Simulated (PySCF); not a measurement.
**CH6Cl2Si2**

The system: CH6Cl2Si2, a small molecule; neutral, singlet. The structure, one conformer, was relaxed in the gas phase by PBE0-D3(BJ)/def2-SVP. No frequency run checks that it is a minimum.

SMILES: C[Si]([SiH3])(Cl)Cl

Coordinates in Å:
```
Si1     0.432    0.578   -0.107
Si2    -1.863    0.149   -0.182
Cl3     0.727    2.079    1.297
Cl4     0.993    1.305   -1.968
C5      1.534   -0.858    0.322
H6     -2.160   -0.848   -1.255
H7     -2.580    1.426   -0.468
H8     -2.315   -0.398    1.134
H9      1.421   -1.660   -0.423
H10     1.278   -1.255    1.316
H11     2.585   -0.532    0.332
```

Shieldings: GIAO PBE0/pcSseg-2. Shifts are against computed references at the same level: C TMS (σ 184.1 ppm), H TMS (σ 31.24 ppm), Si TMS (σ 341.3 ppm). Core levels by delta-SCF with SCAN, pcX-2 on the ionised atom and pcseg-1 elsewhere, spin-free X2C (2p3/2 is the spin-free 2p value less a third of a first-order spin-orbit splitting); from the vacuum level, for chosen atoms.

**Question.** Give the NMR and core-level values of the distinct atoms.

**Answer.** 
```json
{"atoms": "Si1", "bonded to": "1 C + 2 Cl + 1 Si", "σ (ppm)": "297.6", "δ (ppm)": "43.7", "core level (eV)": "2p3/2 108.10"}
{"atoms": "Si2", "bonded to": "1 Si + 3 H", "σ (ppm)": "443.2", "δ (ppm)": "-101.9", "core level (eV)": "2p3/2 106.89"}
{"atoms": "Cl3", "bonded to": "1 Si", "σ (ppm)": "849.8", "δ (ppm)": "-", "core level (eV)": "2p3/2 205.91"}
{"atoms": "Cl4", "bonded to": "1 Si", "σ (ppm)": "850.4", "δ (ppm)": "-", "core level (eV)": "2p3/2 205.92"}
{"atoms": "C5", "bonded to": "1 Si + 3 H", "σ (ppm)": "174.0", "δ (ppm)": "10.1", "core level (eV)": "1s 290.79"}
{"atoms": "H6 H7 H8", "bonded to": "1 Si", "σ (ppm)": "27.63", "δ (ppm)": "3.62", "core level (eV)": "-"}
{"atoms": "H9 H10 H11", "bonded to": "1 C", "σ (ppm)": "30.46", "δ (ppm)": "0.78", "core level (eV)": "-"}
```

Values are those of this one static structure, with the three H of a rotating XH3 group averaged; atoms that internal rotation interchanges would show their mean in an NMR spectrum.

**Question.** Which of Si1, Si2 holds its core electrons tightest, and by how much against the loosest?

**Answer.** Si1 (bonded to 1 C + 2 Cl + 1 Si), by 1.20 eV over Si2 (bonded to 1 Si + 3 H).

**Question.** By CAM-B3LYP/def2-SVPD (TDDFT singlets, Tamm-Dancoff triplets, ionisation by delta-SCF), where does absorption start, and what does vertical ionisation take?

**Answer.** The lowest singlet lies at 6.80 eV (f 0.044), the strongest of the first 6 at 7.80 eV (f 0.213), the lowest triplet at 6.07 eV; vertical ionisation takes 10.18 eV.

The 3 runs behind this took 3 min in all, one thread each of Intel Xeon Platinum 8259CL on a shared host, launched as `OMP_NUM_THREADS=1 python cluster_run.py task.json out`.
